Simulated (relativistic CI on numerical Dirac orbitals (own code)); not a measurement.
Energy levels of Hs⁸⁶⁺

Method of calculation: Dirac-Coulomb-Breit CI, KLI orbitals optimised for each configuration, QED by a radiative potential, unscaled Slater integrals (own radial code, finite nucleus).

Configuration list (outside the closed core [Ne]): 3s2 3p6 3d4, 3s2 3p5 3d5, 3s2 3p4 3d6, 3s 3p6 3d5, 3p6 3d6, 3s 3p5 3d6, 3s2 3p6 3d3 4s, 3s2 3p6 3d3 4p, 3s2 3p6 3d3 4d, 3s2 3p5 3d4 4s, 3s2 3p6 3d3 4f, 3s2 3p6 3d2 4s2, 3s2 3p6 3d2 4s 4p, 3s2 3p6 3d2 4s 4d, 3s2 3p6 3d3 5s, 3s2 3p6 3d2 4p2. Levels of other configurations are missing.

The lowest level is 3s2 3p6 3d4 3P_0, with 62 % of that term; Hund's rules for 3s2 3p6 3d4 give 5D with J = 0, of which the calculation keeps J, while another term leads.

```
No.  Configuration  Term  J   E (Ry)   %  Next component (%)  Landé g
  1    3s2 3p6 3d4    3P  0   0.0000  62               21 5D         
  2    3s2 3p6 3d4    5D  1  30.2829  50               49 3P    1.475
  3    3s2 3p6 3d4    1G  4  31.4282  28               27 3F    1.026
  4    3s2 3p6 3d4    1D  2  32.1825  23               21 3D    1.142
  5    3s2 3p6 3d4    3F  3  32.5150  33               20 3G    1.062
  6    3s2 3p6 3d4    5D  2  61.4481  63               15 3P    1.344
  7    3s2 3p6 3d4    5D  0  61.6195  68               26 1S         
  8    3s2 3p6 3d4    3H  4  61.7413  41               29 5D    1.106
  9    3s2 3p6 3d4    5D  3  62.1229  46               23 3G    1.183
 10    3s2 3p6 3d4    3H  5  62.2133  65               35 3G    1.064
 11    3s2 3p6 3d4    1I  6  62.3838  58               42 3H    1.041
 12    3s2 3p6 3d4    3D  1  63.3064  48               36 3P    0.987
 13    3s2 3p6 3d4    3F  3  63.3200  44               28 3G    1.005
 14    3s2 3p6 3d4    3G  4  63.3753  48               44 1G    1.011
 15    3s2 3p6 3d4    3F  2  63.7568  34               29 3P    1.042
 16    3s2 3p6 3d4    3F  2  65.3618  58               25 3P    0.918
 17    3s2 3p6 3d4    3F  4  65.9494  64               31 1G    1.147
 18    3s2 3p6 3d4    1D  2  67.8104  58               21 3P    1.058
 19    3p5 3d5(2D)   3F°  4  67.9835  32              24 5D°    1.245
 20    3p5 3d5(2D)   3P°  2  68.6965  24              19 3D°    1.202
 21    3p5 3d5(2D)   3D°  3  69.9204  30              16 3F°    1.231
 22    3s2 3p6 3d4    1S  0  70.1564  64               35 3P         
 23    3p5 3d5(2F)   3D°  1  73.4748  32              21 3P°    1.030
 24    3s2 3p6 3d4    5D  4  93.0690  45               24 3H    1.166
 25    3s2 3p6 3d4    5D  3  93.2681  41               37 3F    1.229
 26    3s2 3p6 3d4    3H  6  93.7375  58               42 1I    1.069
 27    3s2 3p6 3d4    3G  5  93.8447  65               35 3H    1.113
 28    3s2 3p6 3d4    3D  1  93.9555  38               31 3P    1.091
 29    3s2 3p6 3d4    3F  2  95.0065  45               33 3P    1.023
 30    3s2 3p6 3d4    3D  3  95.1598  37               28 1F    1.064
```

Energies count from the lowest computed level; ° marks odd parity. Percentages are summed over parent terms; the parents shown are those of the largest component, closed shells are left out there.

The mean weight of the leading LS term, summed over parents, in these 30 levels is 47 %, and that of the leading jj configuration (from the same eigenvectors) 100 %, so jj coupling describes them better and the LS labels are nominal.

At this charge energies of transitions that change n are usually good to better than 1 %, and those within a shell (Δn = 0) to a few per cent.

LS names give the leading component of a level, which can be under half, so a name can repeat, a term be missing and a line seem to break the LS rules.

Time and hardware: the calculation behind this took 1.7 s on one thread (processor not recorded).
